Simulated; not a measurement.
Input:

Input:
```yaml
crystal:
  periodic: [false, false, false]
  atoms:
    - {symbol: Sb, position_ang: [-0.00000000, -0.00000000, -1.29665455]}
    - {symbol: Sb, position_ang: [0.00000000, 0.00000000, 1.29665455]}
basis:
  gaussian:
    orbitals: def2-TZVPD
hamiltonian:
  xc: {name: wB97X}
```

Which total energy does the run end on?

-480.59694 Eh (wB97X/def2-TZVPD). The basis has 112 functions.
